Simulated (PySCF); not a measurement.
Electronic absorption of W(H2S)(CO)5

Compound: W(H2S)(CO)5, C₅H₂O₅SW (singlet state).
SMILES: `[O+]#[C-]->[W](<-[SH2])(<-[C-]#[O+])(<-[C-]#[O+])(<-[C-]#[O+])<-[C-]#[O+]`

Level of theory: PySCF 2.14.0, density-fitted response routines, TDDFT CAM-B3LYP/def2-SVPD, vertical, gas phase, core orbitals frozen in the response, def2 core potentials past Kr. Geometry: PBE0-D3(BJ)/def2-SVP; no solvent, vibrations or thermal averaging. Spin–orbit coupling is left out.

```tsv
state	E (eV)	λ (nm)	f	main configurations (H = HOMO, L = LUMO)
S1	3.13	396.0	0.011	H→L (86%), H-2→L+1/L+2 (≥10%)
S2	3.16	392.6	0.0004	H-2→L (87%)
S3	3.24	383.0	0.011	H-1→L (77%), H-2→L+1/L+2 (≥13%)
S4	3.49	355.6	0.0000	H→L+1/L+2 (≥76%), H-1→L+1/L+2 (≥14%)
S5	3.62	342.5	0.0000	H-1→L+1/L+2 (≥82%), H→L+1/L+2 (≥10%)
S6	3.78	328.1	0.0017	H→L+1/L+2 (≥90%)
S7	3.91	316.9	0.010	H-1→L+1/L+2 (≥81%)
S8	4.01	309.4	0.0028	H→L+3 (60%), H-2→L+1/L+2 (≥33%)
S9	4.10	302.8	0.0058	H-1→L+3 (62%), H-2→L+1/L+2 (≥30%)
S10	4.21	294.4	0.0002	H-2→L+3 (98%)
```

Triplets (Tamm–Dancoff): T1 2.71 eV, H→L (90%); T2 2.79 eV, H-1→L (91%); T3 3.03 eV, H-2→L (91%); T4 3.38 eV, H→L+1/L+2 (≥95%).

The lowest singlet comes at 396 nm (302 kJ/mol) in the visible; it is weak; its leading configuration is HOMO→LUMO (86%). The largest oscillator strength of a single state is 0.011. For S1 the Löwdin share of tungsten is 50% in HOMO and 12% in LUMO. The listed states span 1.08 eV, and the widest gap between neighbours is 0.25 eV (S3 to S4). Of the 10 states listed, 3 reach f = 0.01 and 4 stay under 0.0005. 3 computed singlets (S1 to S3) lie in the visible range (380 to 750 nm), the largest f among them at 396 nm, f = 0.011; light of that wavelength is violet, and its complementary colour is yellow-green; a Tamm–Dancoff triplet lies at 457 nm, without intensity as long as spin–orbit coupling is left out. All these states lie below the vertical ionisation energy of 7.92 eV (ΔSCF). Orbitals of the list HOMO-3 to LUMO+2 that lie within 0.01 eV of each other are written together with a slash and their weights summed (≥ marks a lower bound); for degenerate orbitals outside that list single weights are arbitrary. Singlets were solved by full linear response, triplets in the Tamm–Dancoff approximation.

Timing: the TDDFT CAM-B3LYP/def2-SVPD run behind this (14 atoms in its input) took 21 min of wall time on one thread of AMD EPYC, with a peak memory of 1.9 GiB. The host was shared with other jobs.
